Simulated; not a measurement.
Input (PBE0/def2-TZVP):

Input:
```yaml
crystal:
  periodic: [false, false, false]
  atoms:
    - {symbol: S, position_ang: [-1.25753170, -0.39590933, -0.07971616]}
    - {symbol: S, position_ang: [0.73035807, -0.20710780, 0.18359427]}
    - {symbol: O, position_ang: [1.23376538, 1.09580058, -0.14400845]}
    - {symbol: H, position_ang: [-1.43534504, 0.88186946, -0.50998220]}
basis:
  gaussian:
    orbitals: def2-TZVP
hamiltonian:
  xc: {name: PBE0}
total_charge: 1
```

End of the output:

```
integrals: 0.03 GiB planned
737 factors; their error is unknown
mean field: 0.33 GiB planned
mean field evaluation 1: about -23703.5742 eV, gradient 8.4e1 eV
mean field evaluation 2: about -23566.2042 eV, gradient 2.2e2 eV
mean field evaluation 4: about -23715.2224 eV, gradient 1.9e1 eV
mean field evaluation 8: about -23716.2080 eV, gradient 1.8e-1 eV
mean field evaluation 16: about -23716.2611 eV, gradient 1.4e-4 eV
mean field -23716.26109872 eV, -871.5565199189 hartree, gradient 5.0e-5 eV, S^2 0.000000; 0 other end points of the search recorded, 0 dependent functions left out
reference -23716.26111900 eV, -871.5565206642 hartree; 20, 20 occupied and 91, 91 virtual orbitals, 737 factors
Total energy: -23716.26111900 eV, -871.5565206642 hartree
```

It need not be the lowest isomer of its formula.
